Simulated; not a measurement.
Reactions of `[OH][Ge]([F])([F])[SH]`.

Isolated molecules relaxed with PBE0-D4/def2-TZVP; ΔE leaves out vibrations. CBS: MP2 limit from def2 TZ/QZ plus the TZ coupled-cluster correction, frozen cores. This one scheme is used for every species. No spin–orbit coupling; open shells (•) take unrestricted orbitals. For Ge outer-core shells are correlated without core-valence functions, which leaves a few kJ/mol of doubt a bond. Scalar relativity is left out up to krypton. One conformer a species, not always the lowest.

Order these by ΔE at CCSD(T)/CBS, lowest first. (Best estimate.)
A. `[OH][Ge]([F])([F])[SH]` + H₂ → `[OH][GeH]([F])[F]` + H₂S
B. `[OH][Ge]([F])([F])[SH]` + HCl → `[F][Ge]([F])([SH])[Cl]` + H₂O
C. `[OH][Ge]([F])([F])[SH]` + CH₄ → `[CH3][Ge]([OH])([F])[F]` + H₂S
D. `[OH][Ge]([F])([F])[SH]` → F₂ + `[OH][Ge][SH]`
E. `[OH][Ge]([F])([F])[SH]` → `[OH][Ge]([F])[F]`• + `[SH]`•
F. `[OH][Ge]([F])([F])[SH]` + H₂O → `[OH][Ge]([OH])([F])[F]` + H₂S
G. `[OH][Ge]([F])([F])[SH]` + H₂S → `[F][Ge]([F])([SH])[SH]` + H₂O
H. `[OH][Ge]([F])([F])[SH]` → `OF` + `[F][Ge][SH]`

B (-25.9 kJ/mol), G (-9.8 kJ/mol), F (+10.1 kJ/mol), A (+24.2 kJ/mol), C (+36.1 kJ/mol), E (+363.9 kJ/mol), H (+576.2 kJ/mol), D (+722.3 kJ/mol).

Largest T1 diagnostic: 0.015, for `[OH][Ge]([F])[F]`•.

Wall times of runs on species here (2 to 9 atoms): PBE0-D4/def2-TZVP relaxation (17 runs), 0.15 to 45 s each; PBE0-D4/def2-TZVP vibrational analysis (17 runs), 0.15 s to 2.1 min each. They ran on 2 to 4 threads of various AMD EPYC, Arm Neoverse and Intel Xeon processors (where recorded). Some hosts were shared, so the times are rough. The program was a development build.
